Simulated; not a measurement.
The hafnium ion Hf4+, configuration [Xe] 4f13 5d1 (not the ground configuration).

All-electron calculation, Dirac Kohn-Sham, OLYP, spin-unpolarised, spherical densities, finite nucleus; open shells fill j = l - 1/2 first; Fermi nuclear charge, rms radius 5.347 fm. Program: a radial shooting solver on a logarithmic mesh with Libxc functionals.

Energy parts (eV):
total: -410823.64
kinetic: 459372.40
electron-nucleus: -1019563.00
Hartree: 157902.05
exchange-correlation: -8535.09

Orbitals (lengths in bohr, moments of r in powers of bohr; <r^-3> diverges for s and p1/2; r(max) is where P^2 peaks):
\begin{tabular}{lrrrrr}
orbital & occ. & eigenvalue (eV) & r(max) & <r^-3> & small-component weight \\ \hline
1s1/2 & 2 & -65223.08 & 0.01190 & - & 7.33e-02 \\
2s1/2 & 2 & -11196.57 & 0.06827 & - & 1.65e-02 \\
2p1/2 & 2 & -10698.51 & 0.05092 & - & 1.66e-02 \\
2p3/2 & 4 & -9507.076 & 0.05754 & 14840 & 1.51e-02 \\
3s1/2 & 2 & -2592.283 & 0.1924 & - & 5.41e-03 \\
3p1/2 & 2 & -2371.042 & 0.1804 & - & 5.35e-03 \\
3p3/2 & 4 & -2115.604 & 0.1940 & 3320 & 4.92e-03 \\
3d3/2 & 4 & -1740.742 & 0.1523 & 572.0 & 4.80e-03 \\
3d5/2 & 6 & -1684.955 & 0.1561 & 491.1 & 4.68e-03 \\
4s1/2 & 2 & -563.1702 & 0.4375 & - & 1.77e-03 \\
4p1/2 & 2 & -472.3835 & 0.4379 & - & 1.68e-03 \\
4p3/2 & 4 & -413.6054 & 0.4668 & 764.3 & 1.52e-03 \\
4d3/2 & 4 & -264.1818 & 0.4650 & 114.7 & 1.33e-03 \\
4d5/2 & 6 & -253.3561 & 0.4742 & 96.48 & 1.28e-03 \\
4f5/2 & 6 & -68.0603 & 0.4478 & 16.86 & 8.83e-04 \\
4f7/2 & 7 & -66.2111 & 0.4528 & 16.10 & 8.64e-04 \\
5s1/2 & 2 & -112.6469 & 1.005 & - & 3.95e-04 \\
5p1/2 & 2 & -85.8626 & 1.079 & - & 3.28e-04 \\
5p3/2 & 4 & -77.1460 & 1.158 & 112.3 & 2.87e-04 \\
5d3/2 & 1 & -41.4723 & 1.443 & 9.899 & 1.62e-04 \\
5d5/2 & 0 & -40.5560 & 1.475 & 8.266 & 1.55e-04 \\
5f5/2 & 0 & -17.6051 & 3.168 & 0.3884 & 3.86e-05 \\
5f7/2 & 0 & -17.5645 & 3.179 & 0.3873 & 3.88e-05 \\
6s1/2 & 0 & -36.6252 & 2.436 & - & 8.28e-05 \\
6p1/2 & 0 & -30.1193 & 2.768 & - & 6.68e-05 \\
6p3/2 & 0 & -28.6269 & 2.920 & 19.96 & 6.26e-05 \\
6d3/2 & 0 & -19.3383 & 3.734 & 2.637 & 5.08e-05 \\
\end{tabular}

The highest occupied level is 5d3/2 at -41.472 eV. The density falls to 0.001 e/bohr^3 at r = 3.09 bohr. The electron density at the nucleus is 1.209e+06 e/bohr^3. Summed over all electrons, <r^2> = 30.32 bohr^2, which gives a Langevin (diamagnetic) susceptibility term of -24 x 10^-6 cm^3/mol.

The run behind this needed 0.18 s of wall time on one thread (processor not recorded).
